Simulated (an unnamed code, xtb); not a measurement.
**C2H2FSi: 8 structures ranked**

8 gas-phase structures of C2H2FSi, found in a search over its isomers (lower ones may exist). Each was relaxed with GFN2-xTB:

A. `[H]/[C]=C\[Si]F`, a doublet
B. `[C]#C[SiH2]F`, a doublet
C. `FC#C[SiH2]`, a doublet
D. a doublet given by its coordinates
E. a doublet given by its coordinates
F. `C#C[SiH]F`, a doublet
G. `F[Si]1C=C1`, a doublet
H. `F[Si@H]1[C]=C1`, a doublet

D (Å):

```xyz
6

C    -0.3018    0.0582   -0.1203
C     0.1016    0.5233   -1.2729
F    -0.4692    0.1846    2.5806
Si    0.4193   -0.5549    1.4227
H     1.1253    0.7608   -1.5511
H    -0.6241    0.7396   -2.0473
```

Close contacts (Å): C1–C2 1.31, C1–Si4 1.81, F3–Si4 1.64, C2–H5 1.09, C2–H6 1.08.

E (Å):

```yaml
atoms:
  - { symbol: C, position_ang: [-0.6468, 0.4776, -0.2774] }
  - { symbol: C, position_ang: [0.6770, 0.2663, -0.3435] }
  - { symbol: F, position_ang: [-1.3470, 0.1246, 0.8394] }
  - { symbol: Si, position_ang: [1.6684, -0.5020, 1.0316] }
  - { symbol: H, position_ang: [-1.2897, 0.9105, -1.0273] }
  - { symbol: H, position_ang: [1.1543, 0.5725, -1.2667] }
```

Close contacts (Å): C1–C2 1.34, C1–F3 1.36, C2–Si4 1.86, C1–H5 1.08, C2–H6 1.08.

Make a reasoned guess at their ranking by r2SCAN-D4/def2-SVP single-point energy.

Calculated order at r2SCAN-D4/def2-SVP: G (0.0), F (0.5), D (9.3), H (16.5), A (18.3), E (31.9), B (41.3), C (49.4) kcal/mol. Less than 1 kcal/mol parts G and F, so the order within that pair means little. CCSD(T)/def2-SVP after further relaxation puts F lowest instead.

Energies above the lowest of each column, in kcal/mol; the last columns are at B3LYP/6-31G* geometries and were run for some of them only (a dash: not run or not comparable):

| structure | GFN2-xTB | HF/STO-3G | r2SCAN-D4/def2-SVP | B3LYP/6-31G* | CCSD(T)/def2-SVP |
| --- | --- | --- | --- | --- | --- |
| G | 32.0 | 23.3 | 0.0 | 2.6 | 4.8 |
| F | 0.0 | 0.0 | 0.5 | 0.0 | 0.0 |
| D | 14.2 | 3.4 | 9.3 | 4.2 | 9.9 |
| H | 25.4 | 42.8 | 16.5 | 14.7 | – |
| A | 25.8 | 10.1 | 18.3 | 15.0 | – |
| E | 29.7 | 4.6 | 31.9 | – | – |
| B | 26.1 | 17.3 | 41.3 | – | – |
| C | 37.4 | 18.4 | 49.4 | – | – |

CCSD(T)/def2-SVP puts F lowest of those it was run on; r2SCAN-D4/def2-SVP picks G. CCSD(T)/def2-SVP orders those it was run on as F (0.0), G (4.8), D (9.9) kcal/mol. Some further structures that were screened fall inside this span and aren't listed. Flexible structures stand in one conformer each, not always the lowest. Frequencies (B3LYP/6-31G*) were run for D, F, G alone. Open shells are spin-unrestricted, some with notable spin contamination.

Over these structures GFN2-xTB departs from r2SCAN-D4/def2-SVP by 10.4 kcal/mol on average once a common shift is removed. The r2SCAN-D4/def2-SVP energy: about 3.5 s on a shared host (unnamed code, xtb 6.7.1 (Pople sets with spherical d functions)).

Hardware used for the timed run behind this: one thread of Arm Neoverse V1. The machine was shared with other jobs. The unnamed code was a development build.
